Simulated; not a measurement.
Reactions of `BC=NC`.

Calculated with an electronic-structure code (gas phase, PBE0-D4/def2-TZVP geometries, no zero-point term in ΔE). CBS: MP2 limit from def2 TZ/QZ plus the TZ coupled-cluster correction, frozen cores. This one scheme is used for every species, atoms too. Double bonds are as drawn, so ΔE can hold a change between cis and trans. DFT in def2-TZVPP. Open shells (•) are unrestricted, without spin–orbit coupling. Spin–orbit coupling would lower the free atoms: a little for B, C. Bonds to Br, Se are less sure, by a few kJ/mol each and by 10 to 20 or more in all where they break to atoms, as the def2 sets lack core-valence functions. Scalar relativity is left out up to krypton. One conformer a species, not always the lowest.

```json
{"reaction": "`B/C=N/C` + `OBF` → `BOBF` + `C=NC`", "r2SCAN-D4 (kJ/mol)": "-106"}
{"reaction": "`B/C=N/C` + `BCC(C)C` → `BCC(B)C` + `C/C=N/C`", "r2SCAN-D4 (kJ/mol)": "-41"}
{"reaction": "`B/C=N/C` → B• + 2 C• + 6 H• + N•", "r2SCAN-D4 (kJ/mol)": "3780"}
{"reaction": "`B/C=N/C` → `BC(C)=N`", "r2SCAN-D4 (kJ/mol)": "-35"}
{"reaction": "`B/C=N/C` + `O[Si](O)(O)O` → `BO[Si](O)(O)O` + `C=NC`", "r2SCAN-D4 (kJ/mol)": "-124"}
{"reaction": "`B/C=N/C` + `CC(N)=O` → `BNC(C)=O` + `C=NC`", "r2SCAN-D4 (kJ/mol)": "-108"}
{"reaction": "`B/C=N/C` + HBr → `C/N=C\\Br` + BH₃", "r2SCAN-D4 (kJ/mol)": "29"}
{"reaction": "`B/C=N/C` + `BNCC=C` → `BN(B)CC=C` + `C=NC`", "r2SCAN-D4 (kJ/mol)": "-90"}
{"reaction": "`B/C=N/C` → `B1CCN1`", "r2SCAN-D4 (kJ/mol)": "-171"}
{"reaction": "`B/C=N/C` + H₂Se → `C/N=C/[SeH]` + BH₃", "r2SCAN-D4 (kJ/mol)": "36"}
```

**Question.** Give the CCSD(T)/CBS values in the same order. (Estimate.)

**Answer.** The calculation gave: -108, -26, 3759, -32, -123, -113, 37, -94, -169, 39 kJ/mol.

Largest T1 diagnostic: 0.015, for `BC(C)=N`.

Wall-clock times of runs on species here (2 to 16 atoms): PBE0-D4/def2-TZVPP single point (20 runs), 0.45 to 5 s each; PBE0-D4/def2-TZVP vibrational analysis (16 runs), 3.5 s to 4.3 min each. They ran on 2 to 4 threads of various AMD EPYC, Arm Neoverse and Intel Xeon processors (where recorded). Some hosts were shared, and the program was a development build.
